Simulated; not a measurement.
Input (r2SCANh/def2-TZVPD):

Input:
```yaml
crystal:
  periodic: [false, false, false]
  atoms:
    - {symbol: Cl, position_ang: [-0.00000000, -0.00000000, -2.25495647]}
    - {symbol: I, position_ang: [0.00000000, 0.00000000, 0.72328792]}
basis:
  gaussian:
    orbitals: def2-TZVPD
hamiltonian:
  xc: {name: r2SCANh}
total_charge: -1
magnetization: {spin_polarized: true, initial_magnetization: 1}
output: {forces: true}
```

End of the output:

```
integrals: 0.03 GiB planned
697 factors; their error is unknown
mean field: 0.46 GiB planned
mean field evaluation 1: about -20627.8482 eV, gradient 1.2e1 eV
mean field evaluation 2: about -20627.5458 eV, gradient 1.5e1 eV
mean field evaluation 4: about -20628.4779 eV, gradient 9.7e-1 eV
mean field evaluation 8: about -20628.5849 eV, gradient 5.7e-2 eV
mean field evaluation 16: about -20627.6236 eV, gradient 6.8e0 eV
mean field -20628.58491002 eV, -758.0865128860 hartree, gradient 2.4e-5 eV, S^2 0.755460; 1 other end points of the search recorded, 0 dependent functions left out
the calculation of the forces begins
reference -20628.58494739 eV, -758.0865142596 hartree; 22, 21 occupied and 83, 84 virtual orbitals, 697 factors
Total energy: -20628.58494739 eV, -758.0865142596 hartree
Atom 0 at    -0.000000    -0.000000    -2.254956 Å, force    -0.000000     0.000000     0.169750 eV/Å
Atom 1 at     0.000000     0.000000     0.723288 Å, force     0.000000    -0.000000    -0.169750 eV/Å
Dipole moment:     0.000000    -0.000000     0.806017 e Å
```
